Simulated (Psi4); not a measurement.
Intended: HS (SMILES [SH]), doublet, geometry from GFN2-xTB, MP2/def2-SVP in Psi4.

Here is a job for Psi4.
```
memory 20 MB

molecule mol {
0 2
  S    -0.000000   -0.000000   -0.078263
  H     0.000000    0.000000    1.252213
}

set basis def2-svp
set reference uhf

energy('mp2')
print_variables()
```

What the program printed (banner, timings and long lists left out):

```
Traceback (most recent call last):
  File "psi4", line 357, in <module>
  File "site-packages/psi4/driver/inputparser.py", line 702, in process_input
  File "__init__.py", line 208, in sub
  File "site-packages/psi4/driver/inputparser.py", line 258, in process_memory_command
  File "site-packages/psi4/driver/p4util/util.py", line 215, in set_memory
psi4.driver.p4util.exceptions.ValidationError: set_memory(): Requested 19.1 MiB (20.0 MB); minimum 250 MiB (263 MB). Please, sir, I want some more.
```

Task: Find the mistake and give the fix.

Result: The memory is far too small. The program stops before any SCF cycle: `psi4.driver.p4util.exceptions.ValidationError: set_memory(): Requested 19.1 MiB (20.0 MB); minimum 250 MiB (263 MB). Please, sir, I want some more.`. Mend: memory 2 GB.
```diff
-memory 20 MB
+memory 2 GB
```
The mended run converges to -398.07899 Eh.
